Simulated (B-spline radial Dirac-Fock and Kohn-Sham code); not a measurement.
How the binding energies of Md add up

System: atomic mendelevium, [Rn] 5f13 7s1 7p1 (an excited configuration); nuclear rms radius 5.8921 fm (A = 258).

Input of the calculation (task.json; shells as n, l, electrons):

```json
{"items": [{
  "Z": 101,
  "q": 0,
  "cfg": [[1, 0, 2], [2, 0, 2], [2, 1, 6], [3, 0, 2], [3, 1, 6], [3, 2, 10], [4, 0, 2], [4, 1, 6], [4, 2, 10], [4, 3, 14], [5, 0, 2], [5, 1, 6], [5, 2, 10], [5, 3, 13], [6, 0, 2], [6, 1, 6], [7, 0, 1], [7, 1, 1]],
  "A": 258,
  "rrms": 5.8921,
  "do": ["binding"]
}]}
```

Command: `python xray_run.py task.json out`

Calculated with a radial atomic solver, using Dirac-Fock energy differences between relaxed states, corrected for Breit and QED terms. The model has no electron correlation. Energies are counted from the vacuum level. Subshells whose hole state is unreliable or did not converge are left out.

All terms are in eV, carry their sign (relaxation lowers the binding energy) and add up to the binding energy; ⟨r⟩ is the mean radius of the orbital in the initial state.

| subshell | −ε (Koopmans) | relaxation | Gaunt | retardation | QED | binding energy | ⟨r⟩ (bohr) |
| --- | --- | --- | --- | --- | --- | --- | --- |
| K | 146673.5 | -118.19 | -741.18 | 72.27 | -358.95 | 145527.4 | 0.012 |
| L1 | 28625.9 | -72.28 | -95.18 | 7.72 | -63.33 | 28402.8 | 0.049 |
| L2 | 27675.9 | -78.89 | -158.89 | 13.73 | -8.20 | 27443.7 | 0.039 |
| L3 | 21511.7 | -70.62 | -94.95 | 23.92 | -8.97 | 21361.1 | 0.050 |
| M1 | 7528.4 | -43.40 | -19.77 | 1.70 | -14.81 | 7452.1 | 0.127 |
| M2 | 7092.5 | -45.29 | -32.49 | 2.22 | -2.39 | 7014.5 | 0.119 |
| M3 | 5625.2 | -40.69 | -18.86 | 5.01 | -2.53 | 5568.1 | 0.139 |
| M4 | 4954.0 | -44.81 | -14.39 | 1.48 | 0.93 | 4897.2 | 0.120 |
| M5 | 4676.1 | -43.39 | -10.20 | 1.61 | 0.27 | 4624.4 | 0.126 |
| N1 | 2067.2 | -23.08 | -4.85 | 0.42 | -4.08 | 2035.6 | 0.274 |
| N2 | 1863.3 | -23.37 | -8.03 | 0.52 | -0.57 | 1831.9 | 0.271 |
| N3 | 1458.7 | -20.91 | -4.19 | 1.26 | -0.64 | 1434.2 | 0.309 |
| N4 | 1138.9 | -21.42 | -2.59 | 0.22 | 0.27 | 1115.4 | 0.303 |
| N5 | 1067.1 | -20.73 | -1.55 | 0.27 | 0.11 | 1045.2 | 0.314 |
| O1 | 494.5 | -11.46 | -1.18 | 0.10 | -1.09 | 480.9 | 0.561 |
| O2 | 408.0 | -11.09 | -1.89 | 0.11 | -0.12 | 395.0 | 0.578 |
| O3 | 303.4 | -9.47 | -0.87 | 0.30 | -0.14 | 293.2 | 0.657 |
| O4 | 175.0 | -8.48 | -0.37 | 0.03 | 0.08 | 166.3 | 0.719 |
| O5 | 159.1 | -7.98 | -0.15 | 0.04 | 0.04 | 151.0 | 0.747 |
| O6,7 | 15.05 | -5.08 | 0.14 | -0.03 | 0.04 | 10.13 | 1.085 |
| P2 | 47.45 | -3.00 | -0.29 | 0.01 | -0.01 | 44.16 | 1.381 |
| P3 | 30.06 | -2.17 | -0.09 | 0.04 | -0.01 | 27.83 | 1.667 |
| Q1 | 7.38 | -0.35 | -0.01 | 0.00 | -0.02 | 7.01 | 3.863 |
| Q2,3 | 3.14 | -0.05 | 0.00 | 0.00 | 0.00 | 3.09 | 6.450 |

For the deepest level, K (1s), the Breit terms make up -0.460 % of the binding energy, QED -0.247 % and orbital relaxation -0.081 %.
